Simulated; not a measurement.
Results at the PBE0-D4/def2-TZVP geometry: size of the dipole moment (ωB97M-V/def2-TZVPP) 1.16 D; LUMO energy (PBE0/def2-TZVPP) -2.45 eV; size of the dipole moment (B3LYP/def2-TZVPP) 1.14 D.

Each molecule was computed in one conformer, which needn't be the lowest.

**Question.** Which molecule gave them?
A. `[BH2][AlH][N](C)[SiH3]`
B. `BC[SiH2][NH][AlH2]`
C. `N[B](N)[AlH2]`
D. `FC1=C=C=CS1`

**Answer.** A. The others give `BC[SiH2][NH][AlH2]`: 1.70, -1.30, 1.67; `N[B](N)[AlH2]`: 2.56, -1.50, 2.57; `FC1=C=C=CS1`: 2.71, -3.61, 2.64.

B3LYP here is the variant with VWN-RPA as its local correlation; programs differ in this.

Wall-clock times of runs on species here: PBE0-D4/def2-TZVP vibrational analysis (2 runs), 1.7 to 2.8 min each. They ran on 2 threads of Arm Neoverse V1 or Arm Neoverse V2. Shared hosts; development build.
